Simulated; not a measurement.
Question: The mean radii <r> (bohr) of the occupied orbitals of an atom or ion are listed with their occupations. Method: Dirac Kohn-Sham, PBE, spin-unpolarised, spherical densities, point nucleus; computed with a radial shooting solver on a logarithmic mesh with Libxc functionals.

orbital  occ.      <r>
1s1/2       2  0.01138
2s1/2       2  0.04689
2p1/2       2  0.03730
2p3/2       4  0.04918
3s1/2       2   0.1231
3p1/2       2   0.1149
3p3/2       4   0.1361
3d3/2       4   0.1165
3d5/2       6   0.1225
4s1/2       2   0.2651
4p1/2       2   0.2619
4p3/2       4   0.3018
4d3/2       4   0.2947
4d5/2       6   0.3059
4f5/2       6   0.2873
4f7/2       8   0.2926
5s1/2       2   0.5351
5p1/2       2   0.5499
5p3/2       4   0.6330
5d3/2       4   0.6868
5d5/2       6   0.7147
6s1/2       2    1.174
6p1/2       2    1.304
6p3/2       4    1.597
5f5/2       6   0.9790
5f7/2       8    1.016
7s1/2       2    3.494
6d3/2       1    3.129

Name the element and its charge. Open shells, if any, fill j = l - 1/2 first.

Answer: Z = 103, lawrencium, charge 0: Lr in [Rn] 5f14 6d1 7s2. The 1s radius gives Z: for a bare nucleus <r> = (2 gamma + 1)/(2Z) with gamma = sqrt(1 - (Z/c)^2), 0.01126 bohr for Z = 103, and screening makes it slightly larger (0.01138 here). The occupations add up to 103, and the charge is Z minus that.

Cost: the run behind this took 0.27 s of wall time on one thread (processor not recorded).
